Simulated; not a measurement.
Consider the ligand exchange at the Si–C bond: `C[AsH]C[SiH3]` + `C1NCS1` → `[SiH3]N1CSC1` + `C[AsH]C`.

Computed with an electronic-structure code on PBE0-D4/def2-TZVP structures; ΔE is electronic, products minus reactants. CCSD(T)/CBS is the MP2 limit (def2-TZVPP, def2-QZVPP) plus CCSD(T) − MP2 in def2-TZVPP, frozen cores. Functionals use def2-TZVPP. For As outer-core shells are correlated without core-valence functions, which leaves a few kJ/mol of doubt a bond. Scalar relativity is left out up to krypton. Each species was taken in one conformer, which may not be the lowest.

`C[AsH]C[SiH3]`:

Z-matrix (Å, degrees):
```
C
As 1 1.969
H 1 1.090 2 111.8
H 1 1.091 2 109.1 3 121.3
H 1 1.091 2 108.4 3 -120.8
C 2 1.976 1 98.2 3 47.7
H 2 1.527 1 95.3 3 -48.4
Si 6 1.870 2 112.7 1 -156.5
H 6 1.094 2 106.9 1 83.4
H 6 1.093 2 110.0 1 -33.6
H 8 1.488 6 110.4 2 -53.2
H 8 1.488 6 110.0 2 66.5
H 8 1.489 6 110.9 2 -173.5
```

`C1NCS1`:

Z-matrix (Å, degrees):
```
C
S 1 1.828
N 1 1.460 2 91.7
H 1 1.092 2 113.8 3 117.4
H 1 1.096 2 111.7 3 -117.9
C 2 1.828 1 74.5 3 12.7
H 3 1.012 1 113.9 2 -136.6
H 6 1.092 2 113.8 1 -130.1
H 6 1.096 2 111.7 1 105.2
```

`[SiH3]N1CSC1`:

```xyz
12

Si   -0.021   -0.349   -1.613
N     0.128    0.133    0.030
C    -0.752    1.005    0.789
S     0.005    0.487    2.371
C     0.805   -0.567    1.108
H    -0.410    0.851   -2.398
H     1.299   -0.875   -2.047
H    -1.044   -1.411   -1.856
H    -1.817    0.750    0.736
H    -0.622    2.070    0.573
H     0.535   -1.623    1.219
H     1.895   -0.471    1.089
```

`C[AsH]C`:

```xyz
10

C    -0.875    0.473    1.114
As   -0.527    0.649   -0.815
C     0.762   -0.829   -0.981
H    -1.496   -0.410    1.275
H    -1.424    1.348    1.462
H     0.048    0.372    1.685
H     0.529    1.742   -0.670
H     0.217   -1.772   -0.920
H     1.248   -0.775   -1.955
H     1.518   -0.798   -0.196
```

| level | ΔE (kJ/mol) |
| --- | --- |
| PBE0 | -40.8 |
| SCS-MP2/def2-QZVPP | -48.3 |

(1) What does CCSD(T)/CBS give? (Best estimate.)

Largest T1 diagnostic among the species: 0.011.

Results:

(1) The program gave: -43.4 kJ/mol. The listed levels differ from it by 2.6, -4.9 kJ/mol.

In def2-TZVPP, CCSD(T) changes the Hartree–Fock value by +10.5 kJ/mol (the triples alone add +1.4 kJ/mol) and MP2 changes it by +8.1 kJ/mol.

CCSD(T)/CBS has its own doubt, a few kJ/mol and more with outer-core shells, so smaller differences from it don't rank the levels.

Wall-clock times of runs on species here (9 to 13 atoms): PBE0-D4/def2-TZVPP single point (4 runs), 3.2 to 6 s each; MP2/def2-QZVPP single point (4 runs), 24 to 35 s each; PBE0-D4/def2-TZVP relaxation (4 runs), 24 to 64 s each; CCSD(T)/def2-TZVPP single point (4 runs), 29 s to 4.1 min each; PBE0-D4/def2-TZVP vibrational analysis (3 runs), 72 s to 3.7 min each. They ran on 2 to 4 threads of various AMD EPYC, Arm Neoverse and Intel Xeon processors (where recorded). Some hosts were shared, and the program was a development build.
